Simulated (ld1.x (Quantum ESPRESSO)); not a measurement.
# PBE TM dataset for Bi, fully relativistic all-electron reference.

bismuth (Bi), norm-conserving Troullier–Martins (Kleinman–Bylander form), made with ld1.x (Quantum ESPRESSO) 7.5 (PBE, fully relativistic). Core [Xe] 4f14, reference 5d10 6s1.75 6p3.25. Waves: 6s (bound): rc 0.75 bohr; 5d (bound): rc 1.45 bohr; 6p (bound): rc 2.15 bohr. Local part: the p channel. Core correction: a·sin(br)/r model core inside 0.45 bohr.

Open shells are filled in proportion to 2j + 1 (rel_dist='average').

Problem. Is a potential produced?

Solution. No. ld1.x (Quantum ESPRESSO) 7.5 stopped with "run_pseudo: Errors in PS-KS equation": the pseudo-atom solver did not find the valence states with the expected number of nodes, which is the usual sign of a ghost state. The 6s radius of 0.75 bohr lies inside the outermost node of the all-electron wave at 0.98 bohr. Before that it printed "Warning: n=1, l=0 expected 0 nodes, found 1".

Run time: the run behind this lasted 2.4 s of wall time on one thread (processor not recorded).
